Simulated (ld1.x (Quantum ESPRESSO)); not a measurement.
## Pseudopotential generation for Au: TM, PBE, scalar-relativistic.

```json
{
  "Element": "gold (Au)",
  "Generator": "ld1.x (Quantum ESPRESSO) 7.5",
  "Type": "norm-conserving Troullier–Martins (Kleinman–Bylander form)",
  "Functional": "PBE",
  "Relativity": "scalar-relativistic",
  "Frozen core": "[Xe] 4f14",
  "Valence charge": "11",
  "Reference configuration": "5d10 6s1 6p0",
  "Partial waves": "6s (bound): rc 1.80 bohr; 6p (bound, empty): rc 3.85 bohr; 5d (bound): rc 1.90 bohr",
  "Local potential": "all-electron potential smoothed inside 1.70 bohr (lloc = -1)",
  "Core correction": "Bessel-smoothed model core, default radius (core density twice the valence density)"
}
```

All-electron outer shells of the reference configuration (PBE, scalar-relativistic, ld1.x):

| shell | level (eV) | outermost node (bohr) | outermost maximum (bohr) |
| --- | --- | --- | --- |
| 4f | -81.12 | – | 0.37 |
| 5p | -59.78 | 0.52 | 0.96 |
| 5d | -6.88 | 0.56 | 1.21 |
| 6s | -5.76 | 1.11 | 2.32 |
| 6p | -0.77 | 1.32 | 3.64 |

Calculated quality:

* Cutoffs needed: 45 Ry and 70 Ry (the cutoffs (Ry, on a coarse ladder) from which the occupation-weighted sum of valence levels, in a spherical-Bessel basis at the reference potential, stays within 10 and 1 mRy of its value at 400 Ry)
* Ghost test: ghost states, extra bound levels that the all-electron valence spectrum of the same l lacks: s at -61.3 eV, p at -8.1 eV; a true bound ghost makes a file unfit for plane-wave use (spherical-Bessel basis up to 400 Ry, 20 bohr box)
* Configuration tests: 1 of 7 tests not solved or not reliable; not counted: 5d9 6s1 6p1 (solver errors, printed error -2.6 eV)

Generation and tests took about 2.5 s on one core of a shared server CPU.
